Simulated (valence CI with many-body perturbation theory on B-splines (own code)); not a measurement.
Mt⁹⁴⁺: electric-dipole lines

Computed by valence CI with perturbative core correlation (CI+MBPT): five valence electrons over a frozen Dirac-Fock core [Ne], a basis of 9 s, 9 p, 8 d, 6 f, 3 g, 1 h functions for each j, with the one-electron correlation potential Σ1 (screened to all orders), the two-electron term Σ2, the three-electron term Σ3, Breit, model QED; selected single and double excitations, second order for the rest (own B-spline code, finite nucleus).

No measured spectrum was set against this ion. As an estimate, large intervals hold to a few tenths of a per cent, small ones and those within an open d or f shell to about a per cent. Among the levels kept, up to 620 cm⁻¹ of a level comes from second order outside the variational space, and about a tenth of that is noise between levels of different J, which matters for small intervals.

Lines 151 to 200 of 223 in falling wavelength, among levels below 3956.4 eV, chosen from the strongest by gf and those to the six lowest levels. Wavelengths and rates use the calculated energies. Electric multipoles are in the length gauge, E1 and E2 with the static RPA response of the core. Weak lines are less certain than strong ones. Lines between different terms over intervals too small for the method are left out, as are lines whose strength nearly cancels. The highest levels of a list are the least certain.

Levels are named by their leading jj configuration (3d3/2^4 stands for four electrons in 3d with j = 3/2), which in mixed levels can hold well under half, so a name can repeat and another be missing. Letters in brackets count levels of one name in rising energy.

```csv
λ vac (Å),Upper,Lower,A (s⁻¹),S (a.u.) with core polarisation,S without
13.55,(3s^2 3p1/2 3d3/2 3d5/2) J=3/2 [a],(3s^2 3p1/2 3p3/2 3d3/2) J=3/2 [a],4.25e+11,2.09e-03,2.10e-03
13.35,(3s^2 3p1/2 3d3/2 3d5/2) J=5/2 [a],(3s 3p1/2^2 3p3/2^2) J=5/2,9.00e+10,6.35e-04,6.40e-04
13.33,(3s^2 3p1/2 3p3/2 3d5/2) J=3/2 [b],(3s^2 3p1/2 3p3/2^2) J=3/2,1.81e+09,8.49e-06,8.54e-06
13.33,(3s^2 3p1/2 3d3/2 3d5/2) J=7/2 [a],(3s 3p1/2^2 3p3/2^2) J=5/2,1.50e+11,1.40e-03,1.41e-03
13.29,(3s^2 3p1/2 3p3/2 3d5/2) J=1/2,(3s^2 3p1/2 3p3/2^2) J=3/2,3.37e+11,7.80e-04,7.86e-04
13.17,(3s 3p1/2^2 3p3/2 3d5/2) J=3/2 [b],(3s 3p1/2^2 3p3/2^2) J=5/2,1.37e+11,6.20e-04,6.24e-04
11.72,(3s 3p1/2^2 3d3/2^2) J=3/2,(3s^2 3p1/2 3p3/2^2) J=1/2,1.36e+07,4.32e-08,4.35e-08
11.43,(3s 3p1/2^2 3d3/2^2) J=3/2,(3s^2 3p1/2 3p3/2^2) J=5/2,3.70e+07,1.09e-07,1.10e-07
11.26,(3s 3p1/2^2 3d3/2^2) J=3/2,(3s^2 3p1/2 3p3/2^2) J=3/2,1.53e+06,4.31e-09,4.32e-09
11.25,(3s 3p1/2^2 3d3/2^2) J=5/2,(3s^2 3p1/2 3p3/2^2) J=5/2,3.12e+07,1.32e-07,1.33e-07
11.14,(3s 3p1/2^2 3d3/2^2) J=1/2,(3s^2 3p1/2 3p3/2^2) J=1/2,4.86e+06,6.63e-09,6.66e-09
11.09,(3s 3p1/2^2 3d3/2^2) J=5/2,(3s^2 3p1/2 3p3/2^2) J=3/2,1.79e+08,7.24e-07,7.29e-07
10.73,(3s 3p1/2^2 3d3/2^2) J=1/2,(3s^2 3p1/2 3p3/2^2) J=3/2,7.03e+07,8.57e-08,8.65e-08
7.534,(3s^2 3p1/2 3p3/2^2) J=3/2,(3s^2 3p1/2^2 3d5/2) J=5/2,3.44e+07,2.90e-08,2.98e-08
7.461,(3s^2 3p1/2 3p3/2^2) J=5/2,(3s^2 3p1/2^2 3d5/2) J=5/2,2.06e+09,2.53e-06,2.56e-06
5.767,(3s^2 3p1/2 3p3/2^2) J=3/2,(3s^2 3p1/2^2 3d3/2) J=3/2,7.04e+07,2.67e-08,2.65e-08
5.725,(3s^2 3p1/2 3p3/2^2) J=5/2,(3s^2 3p1/2^2 3d3/2) J=3/2,4.77e+10,2.65e-05,2.68e-05
5.654,(3s^2 3p1/2 3p3/2^2) J=1/2,(3s^2 3p1/2^2 3d3/2) J=3/2,5.22e+09,9.31e-07,9.41e-07
5.270,(3s 3p1/2^2 3p3/2 3d3/2) J=5/2 [a],(3s^2 3p1/2^2 3d5/2) J=5/2,7.13e+08,3.09e-07,3.08e-07
5.264,(3s 3p1/2^2 3p3/2 3d3/2) J=3/2 [a],(3s^2 3p1/2^2 3d5/2) J=5/2,1.51e+09,4.34e-07,4.40e-07
5.228,(3s 3p1/2^2 3p3/2 3d3/2) J=7/2,(3s^2 3p1/2^2 3d5/2) J=5/2,2.04e+11,1.15e-04,1.17e-04
5.177,(3s 3p1/2^2 3p3/2 3d3/2) J=3/2 [b],(3s^2 3p1/2^2 3d5/2) J=5/2,2.19e+10,5.99e-06,6.05e-06
5.175,(3s^2 3p1/2 3d3/2^2) J=5/2,(3s^2 3p1/2^2 3d5/2) J=5/2,2.24e+10,9.19e-06,9.29e-06
5.077,(3s 3p1/2^2 3p3/2 3d3/2) J=5/2 [b],(3s^2 3p1/2^2 3d5/2) J=5/2,1.29e+10,5.01e-06,5.06e-06
4.923,(3s^2 3p1/2 3d3/2^2) J=3/2,(3s^2 3p1/2^2 3d5/2) J=5/2,2.36e+10,5.57e-06,5.64e-06
4.340,(3s 3p1/2^2 3p3/2 3d3/2) J=5/2 [a],(3s^2 3p1/2^2 3d3/2) J=3/2,4.17e+11,1.01e-04,1.02e-04
4.336,(3s 3p1/2^2 3p3/2 3d3/2) J=3/2 [a],(3s^2 3p1/2^2 3d3/2) J=3/2,2.61e+12,4.20e-04,4.24e-04
4.333,(3s 3p1/2^2 3p3/2 3d5/2) J=5/2,(3s^2 3p1/2^2 3d5/2) J=5/2,9.28e+12,2.24e-03,2.26e-03
4.331,(3s 3p1/2^2 3p3/2^2) J=5/2,(3s^2 3p1/2^2 3p3/2) J=3/2,1.25e+13,3.01e-03,3.04e-03
4.327,(3s 3p1/2^2 3p3/2 3d3/2) J=1/2 [a],(3s^2 3p1/2^2 3d3/2) J=3/2,4.37e+11,3.50e-05,3.53e-05
4.317,(3s 3p1/2^2 3p3/2 3d5/2) J=7/2 [a],(3s^2 3p1/2^2 3d5/2) J=5/2,1.27e+12,4.03e-04,4.07e-04
4.304,(3s 3p1/2^2 3p3/2 3d5/2) J=3/2 [a],(3s^2 3p1/2^2 3d5/2) J=5/2,6.49e+12,1.02e-03,1.03e-03
4.288,(3s 3p1/2^2 3p3/2 3d5/2) J=7/2 [b],(3s^2 3p1/2^2 3d5/2) J=5/2,3.04e+13,9.47e-03,9.56e-03
4.285,(3s^2 3p1/2 3p3/2 3d3/2) J=3/2 [a],(3s^2 3p1/2^2 3p3/2) J=3/2,1.04e+13,1.61e-03,1.63e-03
4.277,(3s 3p1/2^2 3p3/2 3d3/2) J=3/2 [b],(3s^2 3p1/2^2 3d3/2) J=3/2,1.47e+13,2.26e-03,2.28e-03
4.275,(3s^2 3p1/2 3d3/2^2) J=5/2,(3s^2 3p1/2^2 3d3/2) J=3/2,7.16e+12,1.66e-03,1.67e-03
4.269,(3s^2 3p1/2 3p3/2 3d3/2) J=5/2 [a],(3s^2 3p1/2^2 3p3/2) J=3/2,5.20e+10,1.20e-05,1.21e-05
4.268,(3s^2 3p1/2 3d3/2 3d5/2) J=5/2 [a],(3s^2 3p1/2^2 3d5/2) J=5/2,6.66e+11,1.53e-04,1.54e-04
4.265,(3s^2 3p1/2 3d3/2 3d5/2) J=7/2 [a],(3s^2 3p1/2^2 3d5/2) J=5/2,3.68e+12,1.13e-03,1.14e-03
4.265,(3s^2 3p1/2 3p3/2 3d3/2) J=1/2 [a],(3s^2 3p1/2^2 3p3/2) J=3/2,1.17e+13,8.93e-04,9.01e-04
4.253,(3s^2 3p1/2 3p3/2 3d3/2) J=1/2 [b],(3s^2 3p1/2^2 3p3/2) J=3/2,4.75e+12,3.61e-04,3.63e-04
4.250,(3s^2 3p1/2 3p3/2 3d3/2) J=3/2 [b],(3s^2 3p1/2^2 3p3/2) J=3/2,1.45e+13,2.20e-03,2.22e-03
4.249,(3s 3p1/2^2 3p3/2 3d5/2) J=3/2 [b],(3s^2 3p1/2^2 3d5/2) J=5/2,1.71e+13,2.59e-03,2.61e-03
4.245,(3s 3p1/2^2 3p3/2 3d3/2) J=1/2 [b],(3s^2 3p1/2^2 3d3/2) J=3/2,3.79e+13,2.86e-03,2.89e-03
4.245,(3s^2 3p1/2 3d3/2 3d5/2) J=5/2 [b],(3s^2 3p1/2^2 3d5/2) J=5/2,8.38e+12,1.90e-03,1.91e-03
4.242,(3s^2 3p1/2 3d3/2 3d5/2) J=3/2 [a],(3s^2 3p1/2^2 3d5/2) J=5/2,2.91e+12,4.39e-04,4.43e-04
4.208,(3s 3p1/2^2 3p3/2 3d3/2) J=5/2 [b],(3s^2 3p1/2^2 3d3/2) J=3/2,1.55e+14,3.41e-02,3.45e-02
4.160,(3s^2 3p1/2 3p3/2 3d3/2) J=5/2 [b],(3s^2 3p1/2^2 3p3/2) J=3/2,1.35e+14,2.87e-02,2.90e-02
4.131,(3s^2 3p1/2 3d3/2 3d5/2) J=5/2 [c],(3s^2 3p1/2^2 3d5/2) J=5/2,2.39e+14,4.98e-02,5.04e-02
4.129,(3s^2 3p1/2 3d3/2 3d5/2) J=7/2 [b],(3s^2 3p1/2^2 3d5/2) J=5/2,2.08e+14,5.77e-02,5.84e-02
```

The run behind this needed 2.6 min (wall time) on one thread of Arm Neoverse V2. The host was shared with other jobs, which can slow a run.
